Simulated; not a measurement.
`FC(F)([SiH3])Cl` and `C=CC(F)(F)Cl` differ in one atom or group.

PBE0-D4/def2-TZVP geometries, multiplicity 1. Each molecule was computed in one conformer, which needn't be the lowest.

| property | `FC(F)([SiH3])Cl` |
| --- | --- |
| HOMO–LUMO gap (B3LYP/def2-TZVPP) / eV | 8.25 |
| HOMO energy (ωB97M-V/def2-TZVPP) / eV | -11.21 |
| LUMO energy (B3LYP/def2-TZVPP) / eV | -0.50 |
| HOMO–LUMO gap (PBE/def2-TZVPP) / eV | 6.37 |
| size of the dipole moment (ωB97M-V/def2-TZVPP) / D | 1.97 |
| HOMO energy (PBE0/def2-TZVPP) / eV | -8.98 |

**Question.** Give the same properties after the change, and the shifts. (Best estimate.)

**Answer.** Computed: 
| property | `C=CC(F)(F)Cl` | shift |
| --- | --- | --- |
| HOMO–LUMO gap (B3LYP/def2-TZVPP) / eV | 7.07 | -1.18 |
| HOMO energy (ωB97M-V/def2-TZVPP) / eV | -10.77 | 0.44 |
| LUMO energy (B3LYP/def2-TZVPP) / eV | -1.20 | -0.70 |
| HOMO–LUMO gap (PBE/def2-TZVPP) / eV | 5.30 | -1.07 |
| size of the dipole moment (ωB97M-V/def2-TZVPP) / D | 2.22 | 0.25 |
| HOMO energy (PBE0/def2-TZVPP) / eV | -8.52 | 0.46 |

With PBE0 the HOMO rises by 0.46 eV and the LUMO falls by 0.70 eV, so the gap narrows by about 1.16 eV. PBE moves the HOMO by 0.29 eV and ωB97M-V by 0.44 eV. Dipoles are sizes alone; their direction can turn.

B3LYP here is the variant with VWN-RPA as its local correlation; programs differ in this.

Positive LUMOs are unbound, so they and the gaps depend on the basis.

Wall times of runs on species here (8 to 9 atoms): PBE0-D4/def2-TZVPP single point (2 runs), 2.5 to 3.3 s each; B97M-V/def2-TZVPP single point, 9 s; wB97M-V/def2-TZVPP single point (2 runs), 9.5 to 11 s each; PBE0-D4/def2-TZVP relaxation (2 runs), 20 to 27 s each; PBE0-D4/def2-TZVP vibrational analysis, 2.2 min. They ran on 4 threads of Arm Neoverse V1. The hosts were shared with other jobs. The program was a development build.
